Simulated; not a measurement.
Values are calculated unless marked as measured or tabulated.
Ds, 110 electrons, occupied as [Rn] 5f14 6d7 7s1.5 7p1.5 (fractional occupations, a model configuration).

Level of theory: scalar-relativistic Kohn-Sham, PBE, spin-unpolarised, spherical densities, finite nucleus; Fermi nuclear charge, rms radius 6.05 fm (estimated from 0.836 A^(1/3) + 0.57 fm) (a radial shooting solver on a logarithmic mesh with Libxc functionals).

Energy parts (hartree):
total: -44673.9651
kinetic: 58205.2374
electron-nucleus: -118217.1080
Hartree: 15996.7830
exchange-correlation: -658.8775

Orbitals (lengths in bohr, moments of r in powers of bohr):
| orbital | occ. | eigenvalue (hartree) | <r^4> |
|---|---|---|---|
| 1s | 2 | -6722.377 | 6.990e-08 |
| 2s | 2 | -1356.235 | 8.617e-06 |
| 2p | 6 | -1032.474 | 0.00001009 |
| 3s | 2 | -361.5814 | 0.0003060 |
| 3p | 6 | -274.9572 | 0.0004420 |
| 3d | 10 | -220.2306 | 0.0003550 |
| 4s | 2 | -102.1337 | 0.005734 |
| 4p | 6 | -74.08072 | 0.009133 |
| 4d | 10 | -53.24474 | 0.01112 |
| 4f | 14 | -33.60187 | 0.01026 |
| 5s | 2 | -25.96256 | 0.08450 |
| 5p | 6 | -16.68863 | 0.1527 |
| 5d | 10 | -9.18105 | 0.2671 |
| 6s | 2 | -4.58968 | 1.567 |
| 5f | 14 | -2.30014 | 0.7429 |
| 6p | 6 | -2.17513 | 4.079 |
| 7s | 1.5 | -0.42584 | 74.78 |
| 6d | 7 | -0.39776 | 25.41 |
| 7p | 1.5 | -0.09636 | 662.9 |

The highest occupied level is 7p at -2.622 eV. The electron density at the nucleus is 3.363e+07 e/bohr^3 (large components only). Summed over all electrons, <r^2> = 97.01 bohr^2, which gives a Langevin (diamagnetic) susceptibility term of -76.8 x 10^-6 cm^3/mol. The density falls to 0.001 e/bohr^3 at r = 4.94 bohr.

Timing: the run behind this took 0.21 s of wall time on one thread (processor not recorded).
